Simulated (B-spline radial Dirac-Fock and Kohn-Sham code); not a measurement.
**Core-level shifts of protactinium with charge state**

Calculated with a radial finite-basis atomic code, using ΔSCF Dirac-Fock with Breit, self-energy and vacuum polarisation, finite nucleus, configuration average. Each ion is free and in its tabulated ground configuration. Correlation energy is missing from these numbers.

Reference: Pa¹⁶⁺, [Xe] 4f14 5d7, with 1s 112908.5 eV, 2p3/2 17043.4 eV, 3p1/2 5320.5 eV, 3p3/2 4489.6 eV, 3d5/2 3752.7 eV, Kα1 (K-L3) 95865.2 eV, Kβ1 (K-M3) 108419.0 eV, Lα1 (L3-M5) 13290.7 eV. Shifts from it, in eV (a dash: the subshell is empty, belongs to an open shell averaged over j, or its hole state is left out as unreliable):

| ion | configuration | 1s | 2p3/2 | 3p1/2 | 3p3/2 | 3d5/2 | Kα1 | Kβ1 | Lα1 |
| --- | --- | --- | --- | --- | --- | --- | --- | --- | --- |
| Pa¹⁷⁺ | [Xe] 4f14 5d6 | +34.3 | +34.3 | +33.4 | +33.3 | +33.4 | +0.01 | +1.05 | +0.93 |
| Pa¹⁸⁺ | [Xe] 4f14 5d5 | +69.5 | +69.5 | +67.6 | +67.3 | +67.5 | +0.04 | +2.20 | +1.93 |
| Pa¹⁹⁺ | [Xe] 4f14 5d4 | +105.5 | +105.4 | +102.5 | +102.0 | +102.4 | +0.07 | +3.44 | +3.00 |
| Pa²⁰⁺ | [Xe] 4f14 5d3 | +142.2 | +142.1 | +138.2 | +137.5 | +138.0 | +0.13 | +4.78 | +4.15 |
| Pa²¹⁺ | [Xe] 4f14 5d2 | +179.8 | +179.6 | +174.5 | +173.6 | +174.3 | +0.20 | +6.21 | +5.37 |
| Pa²²⁺ | [Xe] 4f14 5d1 | +218.2 | +217.9 | +211.6 | +210.4 | +211.3 | +0.28 | +7.75 | +6.67 |

Over this range K (1s) moves by +218.2 eV and Kα1 by +0.3 eV: a line is a difference of two levels that shift in the same direction.
